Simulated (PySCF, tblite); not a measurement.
Isomers of C7H5P. Method: GFN2-xTB as coded in tblite; computed harmonic values from a numerical Hessian at the method's own geometry, unscaled. Against measured fundamentals such values can be off by several per cent, at times by over 20. One conformer each.

Electronic energies: PBE0/pcSseg-1 single points on the GFN2-xTB geometries (PySCF, gas phase).

| SMILES | electronic energy, lowest = 0 (kcal/mol) |
| --- | --- |
| P#Cc1ccccc1 | 0.0 |
| C#Cc1ccccp1 | 24.6 |
| C#Cc1ccpcc1 | 24.5 |
| C#Cc1cccpc1 | 25.4 |

Problem. How do GFN2-xTB zero-point energies change the relative energies?

Solution. 
```tsv
SMILES	ZPE (kcal/mol)	of it from modes above 1550 cm⁻¹	electronic (kcal/mol)	with ZPE, lowest = 0 (kcal/mol)	lowest mode (cm⁻¹)	rings
P#Cc1ccccc1	58.5	29.0	0.0	0.0	96	1
C#Cc1ccpcc1	56.6	27.7	24.5	22.6	103	1
C#Cc1ccccp1	56.6	27.7	24.6	22.7	108	1
C#Cc1cccpc1	56.6	25.5	25.4	23.4	114	1
```

The zero-point energies span 1.9 kcal/mol, from `C#Cc1ccpcc1` to `P#Cc1ccccc1`. The order is unchanged.

Problem. And how do the electronic energies of GFN2-xTB itself compare?

Solution. `P#Cc1ccccc1` 0.0; `C#Cc1ccpcc1` 21.1; `C#Cc1ccccp1` 21.5; `C#Cc1cccpc1` 21.4 kcal/mol, lowest = 0. Against the energies above, taken from the same isomer `P#Cc1ccccc1`, the largest difference is 4.0 kcal/mol.

Problem. What do entropy and thermal enthalpy add at 298.15 K and 1 bar (rigid rotor, harmonic oscillator, one conformer each)?

Solution. 
```csv
SMILES,point group,symmetry number,S (cal/(mol K)),H − H(0) (kcal/mol),ZPE + H − H(0) − TS (kcal/mol)
P#Cc1ccccc1,C2v,2,82.1,4.87,38.9
C#Cc1ccpcc1,C2v,2,83.2,5.20,37.0
C#Cc1ccccp1,Cs,1,84.7,5.23,36.6
C#Cc1cccpc1,Cs,1,84.6,5.20,36.6
```

Wall times with 13 atoms in the input: PBE0/pcSseg-1 NMR shielding in PySCF (4 runs), 17 to 31 s each. They ran on one thread of various Arm Neoverse and Intel Xeon processors. The hosts were shared with other jobs.
